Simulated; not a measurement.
CH9BSSi2 can be A, `BC([SiH3])S[SiH3]`, or B, `B[SiH](S)[SiH2]C`.

Gas-phase electronic energies from the program, PBE0-D4/def2-TZVP geometries. CCSD(T)/CBS is the MP2 limit (def2-TZVPP, def2-QZVPP) plus CCSD(T) − MP2 in def2-TZVPP, frozen cores. DFT in def2-TZVPP. B3LYP here is the variant with VWN-RPA as its local correlation; programs differ in this. Each species was taken in one conformer, which may not be the lowest.

A:

Z-matrix (Å, degrees):
```
C
Si 1 1.917
S 1 1.825 2 107.3
B 1 1.530 2 101.1 3 -120.8
H 1 1.094 2 105.8 3 120.3
H 2 1.483 1 109.3 3 67.2
H 2 1.487 1 110.8 3 -171.9
H 2 1.482 1 107.8 3 -52.2
Si 3 2.129 1 101.6 2 84.6
H 4 1.197 1 118.7 2 -79.0
H 4 1.195 1 121.1 2 95.6
H 9 1.486 3 113.4 1 -67.5
H 9 1.483 3 105.1 1 172.3
H 9 1.488 3 109.7 1 53.4
```

B:

```xyz
14

B     0.3098    2.0157   -1.1861
Si    1.3161    0.4415   -0.5090
S     2.1591    0.6802    1.4659
Si   -0.2622   -1.3138   -0.4480
C    -1.4287   -1.0661    0.9997
H    -0.2778    2.7434   -0.4396
H     0.1763    2.1915   -2.3616
H     2.4680    0.0307   -1.3570
H     1.0753    1.2977    1.9651
H     0.4888   -2.5922   -0.3001
H    -1.0254   -1.3780   -1.7278
H    -2.1305   -1.8993    1.0786
H    -2.0049   -0.1451    0.8869
H    -0.8640   -1.0061    1.9328
```

Task: Which is lower in electronic energy at CCSD(T)/CBS, and by how much? (An estimate is asked.)

Result: the program gave: B, by 25.5 kJ/mol.

Task: Give E(B) − E(A) in kJ/mol with HF/def2-TZVPP, CCSD(T)/def2-TZVPP, B3LYP-D4, PBE-D4, B2PLYP, MP2/def2-TZVPP, ωB97M-V. (Estimate.)

Result: the program gave: HF/def2-TZVPP -26.6, CCSD(T)/def2-TZVPP -26.9, B3LYP-D4 -28.1, PBE-D4 -39.5, B2PLYP -26.1, MP2/def2-TZVPP -15.3, ωB97M-V -19.7. None reverses the order clearly.

Largest T1 diagnostic: 0.013.

The D4 term adds +5.0 kJ/mol with B3LYP and +2.0 kJ/mol with PBE0; it sums over pairs of atoms, weighted by their polarisabilities, and B3LYP, whose exchange is more repulsive, gets the larger term.

Wall-clock times of runs on species here (14 atoms): PBE-D4/def2-TZVPP single point (2 runs), 4.2 to 4.5 s each; PBE0-D4/def2-TZVPP single point (2 runs), 5.5 to 6.5 s each; B3LYP-D4/def2-TZVPP single point (2 runs), 9.5 to 10 s each; MP2/def2-QZVPP single point (2 runs), 43 to 44 s each; PBE0-D4/def2-TZVP relaxation (2 runs), 64 to 84 s each; CCSD(T)/def2-TZVPP single point (2 runs), 17 to 19 min each. They ran on 4 threads of Arm Neoverse V1. The hosts were shared, so the times are rough. The program was a development build.
